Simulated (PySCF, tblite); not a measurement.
Isomers of C8H11 (doublet state), one GFN2-xTB conformer each. Single-point energies are computed at B3LYP/pcH-1 (PySCF, gas phase, no added dispersion term), electronic only. GFN2-xTB treats the open shell by occupation alone, and not every SCF solution was tested for stability.

```csv
SMILES,GFN2-xTB relative energy (kJ/mol)
CC(C)[C]1C=CC=C1,9.7
C#C[C@@](C)(C=C)C[CH2],302.0
C[CH][C@@]12C=CC[C@@H]1C2,88.6
C=C[C@@]1(C)[CH]CC=C1,136.5
C[CH]C1=CC=CCC1,0.0
[CH2][C@H]1C=CCC(=C)C1,135.5
[CH2][C@H]1C=C/C1=C/CC,228.8
C=C[C@@]12CCC[C]1C2,161.1
[CH2]C1=CC=CC1(C)C,8.6
```

Conformers: `[CH3:1][CH:2]([CH3:3])[C:4]1[CH:5]=[CH:6][CH:7]=[CH:8]1` (doublet state) with C1–C2–C4–C5 -119°; `[CH:1]#[C:2][C@@:3]([CH3:4])([CH:5]=[CH2:6])[CH2:7][CH2:8]` (doublet state) with C2–C3–C5–C6 16°, C2–C3–C7–C8 -60°, C3–C7–C8–H -85° and 81°; `[CH3:1][CH:2][C@@:3]12[CH:4]=[CH:5][CH2:6][C@@H:7]1[CH2:8]2` (doublet state) with C1–C2–C3–C4 -179°; `[CH2:1]=[CH:2][C@@:3]1([CH3:4])[CH:5][CH2:6][CH:7]=[CH:8]1` (doublet state) with C1–C2–C3–C4 138°; `[CH3:1][CH:2][C:3]1=[CH:4][CH:5]=[CH:6][CH2:7][CH2:8]1` (doublet state) with C1–C2–C3–C4 177°, C3–C4–C5–C6 -11°, C5–C6–C7–C8 32°, C6–C7–C8–C3 -47°, C2–C3–C8–C7 -149°; `[CH2:1][C@H:2]1[CH:3]=[CH:4][CH2:5][C:6](=[CH2:7])[CH2:8]1` (doublet state) with H–C1–C2–C3 -83° and 81°, C1–C2–C3–C4 99°, C3–C4–C5–C6 -10°, C4–C5–C6–C7 -139°, C5–C6–C8–C2 -62°; `[CH2:1][C@H:2]1[CH:3]=[CH:4]/[C:5]1=[CH:6]/[CH2:7][CH3:8]` (doublet state) with H–C1–C2–C3 139° and -42°, C5–C6–C7–C8 -120°; `[CH2:1]=[CH:2][C@@:3]12[CH2:4][CH2:5][CH2:6][C:7]1[CH2:8]2` (doublet state) with C1–C2–C3–C4 -163°, C2–C3–C4–C5 128°, C3–C4–C5–C6 29°, C4–C5–C6–C7 -25°, C5–C6–C7–C8 83°; `[CH2:1][C:2]1=[CH:3][CH:4]=[CH:5][C:6]1([CH3:7])[CH3:8]` (doublet state) with H–C1–C2–C3 180° and 0°.

**Question.** What does B3LYP/pcH-1 give for the same structures?

**Answer.** 
```json
{"SMILES": "C[CH]C1=CC=CCC1", "B3LYP/pcH-1 E (Eh)": "-311.44683", "B3LYP/pcH-1 (kJ/mol)": "0.0", "GFN2-xTB (kJ/mol)": "0.0", "point group": "C1"}
{"SMILES": "[CH2]C1=CC=CC1(C)C", "B3LYP/pcH-1 E (Eh)": "-311.44026", "B3LYP/pcH-1 (kJ/mol)": "17.2", "GFN2-xTB (kJ/mol)": "8.6", "point group": "Cs"}
{"SMILES": "CC(C)[C]1C=CC=C1", "B3LYP/pcH-1 E (Eh)": "-311.43742", "B3LYP/pcH-1 (kJ/mol)": "24.7", "GFN2-xTB (kJ/mol)": "9.7", "point group": "Cs"}
{"SMILES": "[CH2][C@H]1C=CCC(=C)C1", "B3LYP/pcH-1 E (Eh)": "-311.39993", "B3LYP/pcH-1 (kJ/mol)": "123.1", "GFN2-xTB (kJ/mol)": "135.5", "point group": "C1"}
{"SMILES": "C=C[C@@]1(C)[CH]CC=C1", "B3LYP/pcH-1 E (Eh)": "-311.39690", "B3LYP/pcH-1 (kJ/mol)": "131.1", "GFN2-xTB (kJ/mol)": "136.5", "point group": "C1"}
{"SMILES": "C[CH][C@@]12C=CC[C@@H]1C2", "B3LYP/pcH-1 E (Eh)": "-311.39339", "B3LYP/pcH-1 (kJ/mol)": "140.3", "GFN2-xTB (kJ/mol)": "88.6", "point group": "C1"}
{"SMILES": "C=C[C@@]12CCC[C]1C2", "B3LYP/pcH-1 E (Eh)": "-311.36676", "B3LYP/pcH-1 (kJ/mol)": "210.2", "GFN2-xTB (kJ/mol)": "161.1", "point group": "C1"}
{"SMILES": "[CH2][C@H]1C=C/C1=C/CC", "B3LYP/pcH-1 E (Eh)": "-311.36401", "B3LYP/pcH-1 (kJ/mol)": "217.4", "GFN2-xTB (kJ/mol)": "228.8", "point group": "C1"}
{"SMILES": "C#C[C@@](C)(C=C)C[CH2]", "B3LYP/pcH-1 E (Eh)": "-311.34413", "B3LYP/pcH-1 (kJ/mol)": "269.6", "GFN2-xTB (kJ/mol)": "302.0", "point group": "C1"}
```

Both levels put the same isomer lowest; measured from each level's own lowest isomer, the values differ by up to 51.7 kJ/mol (C[CH][C@@]12C=CC[C@@H]1C2: 88.6 against 140.3). As drawn, the highest has a quaternary carbon, which the lowest lacks. Neighbours under 21 kJ/mol apart (C[CH]C1=CC=CCC1 and [CH2]C1=CC=CC1(C)C; [CH2]C1=CC=CC1(C)C and CC(C)[C]1C=CC=C1; [CH2][C@H]1C=CCC(=C)C1 and C=C[C@@]1(C)[CH]CC=C1; C=C[C@@]1(C)[CH]CC=C1 and C[CH][C@@]12C=CC[C@@H]1C2; others) can change places with a better method, another conformer or zero-point energy.

**Question.** What happens when harmonic zero-point energies from GFN2-xTB frequencies are added?

**Answer.** 
```json
{"SMILES": "C[CH]C1=CC=CCC1", "ZPE (kJ/mol)": "424.9", "electronic (kJ/mol)": "0.0", "with ZPE (kJ/mol)": "0.0"}
{"SMILES": "[CH2]C1=CC=CC1(C)C", "ZPE (kJ/mol)": "422.3", "electronic (kJ/mol)": "17.2", "with ZPE (kJ/mol)": "14.6"}
{"SMILES": "CC(C)[C]1C=CC=C1", "ZPE (kJ/mol)": "423.1", "electronic (kJ/mol)": "24.7", "with ZPE (kJ/mol)": "22.8"}
{"SMILES": "[CH2][C@H]1C=CCC(=C)C1", "ZPE (kJ/mol)": "420.3", "electronic (kJ/mol)": "123.1", "with ZPE (kJ/mol)": "118.5"}
{"SMILES": "C=C[C@@]1(C)[CH]CC=C1", "ZPE (kJ/mol)": "417.5", "electronic (kJ/mol)": "131.1", "with ZPE (kJ/mol)": "123.7"}
{"SMILES": "C[CH][C@@]12C=CC[C@@H]1C2", "ZPE (kJ/mol)": "422.1", "electronic (kJ/mol)": "140.3", "with ZPE (kJ/mol)": "137.5"}
{"SMILES": "C=C[C@@]12CCC[C]1C2", "ZPE (kJ/mol)": "426.9", "electronic (kJ/mol)": "210.2", "with ZPE (kJ/mol)": "212.2"}
{"SMILES": "[CH2][C@H]1C=C/C1=C/CC", "ZPE (kJ/mol)": "415.5", "electronic (kJ/mol)": "217.4", "with ZPE (kJ/mol)": "208.0"}
{"SMILES": "C#C[C@@](C)(C=C)C[CH2]", "ZPE (kJ/mol)": "408.5", "electronic (kJ/mol)": "269.6", "with ZPE (kJ/mol)": "253.2"}
```

The zero-point energies span 18.4 kJ/mol. The lowest isomer stays, but the order above it changes.

**Question.** As an exercise, what shares would exp(−E/RT) give at 500 K from these electronic energies alone (no entropy, no degeneracies)?

**Answer.** RT = 4.157 kJ/mol: C[CH]C1=CC=CCC1 98.2 %, [CH2]C1=CC=CC1(C)C 1.5 %, CC(C)[C]1C=CC=C1 0.3 %, [CH2][C@H]1C=CCC(=C)C1 under 0.1 %, C=C[C@@]1(C)[CH]CC=C1 under 0.1 %, C[CH][C@@]12C=CC[C@@H]1C2 under 0.1 %, C=C[C@@]12CCC[C]1C2 under 0.1 %, [CH2][C@H]1C=C/C1=C/CC under 0.1 %, C#C[C@@](C)(C=C)C[CH2] under 0.1 %.

Wall time of the runs with 19 atoms in the input: PySCF (9 runs), 60 s to 1.8 min each. They ran on one thread of various AMD EPYC, Arm Neoverse and Intel Xeon processors. The hosts were shared, so the times are rough.
